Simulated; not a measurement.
An input meant for Al(H2O)Cl3 (AlCl₃OH₂) (charge 0, singlet; atoms displaced at random, 0.08 Å in each coordinate).

```yaml
crystal:
  periodic: [false, false, false]
  atoms:
    - {symbol: Al, position_ang: [0.150676, 0.025826, -0.431676]}
    - {symbol: O, position_ang: [0.208608, 0.066459, 0.727187]}
    - {symbol: H, position_ang: [-0.269811, -0.557325, 0.909115]}
    - {symbol: H, position_ang: [-0.231780, 0.515524, 0.872713]}
    - {symbol: Cl, position_ang: [1.333074, -0.240158, -0.838424]}
    - {symbol: Cl, position_ang: [-0.581673, 1.290420, -0.730252]}
    - {symbol: Cl, position_ang: [-0.781435, -1.261425, -0.689213]}
basis:
  gaussian: {orbitals: cc-pVDZ}
hamiltonian: {xc: {name: wB97X}, pseudopotentials: {relativity: none}}
scf: {omitted_lower_state_checks: [starts]}
output: {forces: true}
```

```sh
$ dft run in.yaml --threads 4 --pin off --events-out ev --progress --plain --max-ram 3916MiB
```

Shortened log:

```
Functional definition: wB97X
981 factors; integrals over basis functions are off by at most 9.2e-4 eV
247 factors; integrals over basis functions are off by at most 2.8e-6 eV
mean field evaluation 1: about -46175.6632 eV, gradient 6.8e1 eV
mean field evaluation 2: about -46178.5607 eV, gradient 5.3e1 eV
mean field evaluation 4: about -46182.6047 eV, gradient 9.2e-1 eV
mean field evaluation 8: about -46182.8553 eV, gradient 9.4e-2 eV
mean field evaluation 16: about -46182.8554 eV, gradient 2.0e-5 eV
mean field -46182.85537922 eV, -1697.1886313225 hartree, gradient 2.1e-5 eV, S^2 0.000000; 0 other end points of the search recorded, 0 dependent functions left out
reference -46182.85534716 eV, -1697.1886301443 hartree; 37, 37 occupied and 59, 59 virtual orbitals, 981 factors
Total energy: -46182.85534716 eV, -1697.1886301443 hartree
Atom 0 at     0.150676     0.025826    -0.431676 Å, force   -58.547289     2.271762   -32.430943 eV/Å
Atom 1 at     0.208608     0.066459     0.727187 Å, force    44.906108   -25.206378    68.762126 eV/Å
Atom 2 at    -0.269811    -0.557325     0.909115 Å, force    -7.135950   -13.242067     5.716749 eV/Å
Atom 3 at    -0.231780     0.515524     0.872713 Å, force   -36.945553    41.158813    15.736517 eV/Å
Atom 4 at     1.333074    -0.240158    -0.838424 Å, force   103.489265   -21.445650   -38.726195 eV/Å
Atom 5 at    -0.581673     1.290420    -0.730252 Å, force   -24.677255    43.274475   -12.763761 eV/Å
Atom 6 at    -0.781435    -1.261425    -0.689213 Å, force   -21.089326   -26.810957    -6.294493 eV/Å
Dipole moment:    -0.112219     0.075629     0.710615 e Å
Checks for a lower state left out: starts
```

In this input the geometry is squeezed to about two thirds of its size. The calculation finished and met its thresholds. The result belongs to that input, not to the species as meant.

The calculation behind this (7 atoms in its input) needed 4 s of wall time on 4 threads of Arm Neoverse V2. The host was shared, so the time is rough. The program was a development build.
